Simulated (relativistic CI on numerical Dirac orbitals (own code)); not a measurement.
## What each ingredient does to the levels of Ra10+

Base calculation: Dirac-Coulomb-Breit CI, orbitals from a KLI potential per configuration, QED by a radiative potential, unscaled Slater integrals.

Configuration list (outside the closed core [Kr] 4d10 4f14): 5s²5p⁶5d¹⁰, 5s²5p⁶5d⁹6s, 5s²5p⁶5d⁹5f, 5s²5p⁶5d⁹6p, 5s²5p⁶5d⁹5g, 5s²5p⁶5d⁹6d, 5s²5p⁵5d¹⁰5f, 5s²5p⁶5d⁹7s, 5s²5p⁶5d⁹7p, 5s²5p⁶5d⁹6f, 5s²5p⁵5d¹⁰5g, 5s²5p⁵5d¹⁰6s, 5s²5p⁶5d⁹7d, 5s²5p⁶5d⁹8s, 5s²5p⁶5d⁹8p, 5s5p⁶5d¹⁰5f, 5s²5p⁶5d⁹7f, 5s²5p⁵5d¹⁰6p, 5s5p⁶5d¹⁰5g, 5s²5p⁵5d¹⁰6d. Double excitations out of closed p, d and f shells are left out; levels of such configurations are missing from the list, as are those of other unlisted configurations, and high levels can miss mixing partners.

Variants: (1) P86 correlation estimate; (2) QED terms removed; (3) non-relativistic limit. Shifts of the energy above 5s²5p⁶5d¹⁰ ¹S0, in cm⁻¹, for the lowest level and the first level of each name with at least 55 % of one term (blank where a level changes its place among those of its configuration and J or its character, or is not in the variant):

```csv
Level,Base,Δ(1),Δ(2),Δ(3)
5s²5p⁶5d¹⁰ ¹S0,0,0,0,0
5s²5p⁶5d⁹6s ³D3,384225,+6350,-1215,+157703
5s²5p⁶5d⁹6s ³D1,431036,+6350,-1326,+110891
5s²5p⁶5d⁹6p ³P°2,531676,+8483,-232,+122800
5s²5p⁶5d⁹6p ³F°2,580074,+8477,-338,+83670
5s²5p⁶5d⁹6p ³F°4,609455,+8470,-268,+54289
5s²5p⁶5d⁹6p ¹P°1,614929,+8438,-271,+60356
5s²5p⁶5d⁹6p ¹D°2,614945,+8478,-268,+62456
5s²5p⁶5d⁹6p ³D°3,621103,+8490,-265,
5s²5p⁶5d⁹6p ³P°0,644565,+16436,-235,+9911
5s²5p⁶5d⁹5f ³P°0,654564,-4055,-185,+12834
5s²5p⁶5d⁹5f ³P°1,655728,+4232,-88,+11670
5s²5p⁶5d⁹5f ³H°6,670470,+3888,-61,+12136
5s²5p⁶5d⁹5f ³H°5,671989,+3887,-40,+10617
5s²5p⁶5d⁹5f ³G°5,690798,+3885,-63,
5s²5p⁶5d⁹5f ³D°1,700074,+3920,-95,-4524
5s²5p⁶5d⁹5f ³H°4,717435,+3885,-141,
5s²5p⁶5d⁹5f ³F°2,725665,+3901,-150,-29740
5s²5p⁶5d⁹6d ³S1,815276,+10196,-102,+38624
5s²5p⁶5d⁹6d ¹P1,833225,+10198,-122,+37661
5s²5p⁶5d⁹6d ³G5,835135,+10201,-126,+35382
5s²5p⁶5d⁹6d ³F4,843549,+10201,-125,
```

At this charge transitions that keep the count of f electrons are usually good to a few per cent. Levels and lines within the n = 5 or 6 shells can be off by up to 10 % or somewhat more, and those that change n by about 2 %, since core polarisation is missing. Levels that differ in their count of f electrons can be misplaced by several ten thousand cm⁻¹, since the correlation energy of f electrons is missing or only estimated; rates across such gaps can be off by orders of magnitude.

Ionisation energy from one configuration of each of the two ions, the ground ones as tabulated or assumed: base 205.285 eV; P86 correlation estimate 207.026 eV. The NIST ASD value (theoretical) is 204.9 ± 2.4 eV.

LS names give the leading component of a level, which can be under half, so a name can repeat, a term be missing and a line seem to break the LS rules.

Cost: 4 timed runs behind this needed 1.2 to 1.8 s of wall time each, on one thread of Intel Xeon 6975P-C (Granite Rapids). The hosts were shared, so the times are rough.
